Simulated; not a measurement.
Isolated molecules relaxed with PBE0-D4/def2-TZVP; ΔE leaves out vibrations. CBS: MP2 limit from def2 TZ/QZ plus the TZ coupled-cluster correction, frozen cores. This one scheme is used for every species. Functionals use def2-TZVPP. For Ge outer-core shells are correlated without core-valence functions, which leaves a few kJ/mol of doubt a bond. Scalar relativity is left out up to krypton. Each species was taken in one conformer, which may not be the lowest.

Consider the cleavage of the Si–Ge bond: `[SiH3][SiH2][SiH2][GeH2][SiH2][SiH3]` + `O=CO` → `O=CO[SiH2][SiH3]` + `[SiH3][SiH2][SiH2][GeH3]`.

(1) Is it downhill or uphill in electronic energy at CCSD(T)/CBS, and by how much? (An estimate is asked.)

(2) What do these levels give: LDA (SPW92), PBE0-D4, r2SCANh-D4, r2SCAN0-D4, BHLYP-D4, revPBE, r2SCAN, LC-ωPBE, MP2/def2-SVP, CCSD/def2-SVP, MP2/def2-QZVPP, MP2/CBS(def2)? (Best estimate.)

Largest T1 diagnostic among the species: 0.016.

Results:

(1) Computed: Downhill: ΔE = -41.8 kJ/mol.

(2) The program gave: LDA (SPW92) -29.8, PBE0-D4 -26.4, r2SCANh-D4 -39.1, r2SCAN0-D4 -38.7, BHLYP-D4 -46.6, revPBE -34.7, r2SCAN -43.1, LC-ωPBE -45.5, MP2/def2-SVP -38.0, CCSD/def2-SVP -40.9, MP2/def2-QZVPP -43.3, MP2/CBS(def2) -42.0 kJ/mol.

Leaving LDA and LC-ωPBE aside and taking each functional with its dispersion term where it has one, the values, not all of them listed here, spread over 29.5 kJ/mol, from B2PLYP to PBE-D4. From PBE to PBE0 (25 % exact exchange), in def2-TZVPP and without D4, ΔE moves by −3.5 kJ/mol.

Wall times of runs on species here (5 to 20 atoms): PBE-D4/def2-TZVPP single point (4 runs), 1.4 to 3.8 s each on 2 to 8 threads, plus one NVIDIA H100 GPU for one of the runs; CCSD(T)/def2-QZVPP single point, 8 min on 2 threads. They ran on AMD EPYC or Arm Neoverse V1 (where recorded). Some hosts and some GPUs were shared with other jobs. The program was a development build.
